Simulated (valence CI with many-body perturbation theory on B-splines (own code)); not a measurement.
Questions on Fl⁶³⁺

Method: valence CI with perturbative core correlation (CI+MBPT): five valence electrons over a frozen Dirac-Fock core [Kr] 4d10, radial functions for each j: 7 s, 7 p, 7 d, 7 f, 4 g, 2 h, with the one-electron correlation potential Σ1 (screened to all orders), the two-electron term Σ2, the three-electron term Σ3, Breit, model QED; selected single and double excitations, second order for the rest, scaled by the run's own slope (own B-spline code, finite nucleus).

The last digits are not significant, and no measured levels were compared; by estimate large intervals hold to a few tenths of a per cent, small ones and those within an open d or f shell to about a per cent. Among the levels kept, up to 440 cm⁻¹ of a level comes from second order outside the variational space, and about a tenth of that is noise between levels of different J, which matters for small intervals. Only levels of the ground parity were solved; by the run's estimate the other parity begins above the list, which can be wrong where configurations are misplaced. The start configuration was taken from a lighter ion of the sequence.

Levels are named by their leading jj configuration (3d3/2^4 stands for four electrons in 3d with j = 3/2), which in mixed levels can hold well under half, so a name can repeat and another be missing.

Rates and lifetimes use the calculated energies. Strong lines usually hold to 10 to 20 %, long lifetimes can be off by a factor of two.

(1) What is the ground level?

(2) How well does LS coupling describe the low levels?

(3) What is the ionisation energy?

(4) Name the longest-lived excited levels whose lifetime is computed, and their main decay.

Results:

(1) (4f5/2^5) J=5/2, composition 33 % 4f5 4G° + 24 % 4f5 2F° + 12 % 4f5 6H°, g = 0.790.

(2) Among the lowest 20 levels the leading LS term, summed over configurations, holds 30 % on average. For single configurations the figures are 30 % in LS and 97 % in jj coupling. Terms mix most in the J = 9/2 level at 476320 cm⁻¹, where the leading one holds 20 %.

(3) 4186.3 eV.

(4) (4f5/2^4 4f7/2) J=11/2 at 417340 cm⁻¹ lives 38.1 ms, mostly by M1 to (4f5/2^4 4f7/2) J=9/2. The lifetime of (4f5/2^4 4f7/2) J=15/2 is too uncertain to give, and may be longer. The lifetime of (4f5/2^3 4f7/2^2) J=21/2 is too uncertain to give, and may be longer.

Timing: the run behind this took 7.3 min (wall time) on one thread of Intel Xeon at 2.3 GHz. The host was shared, so the time is rough.
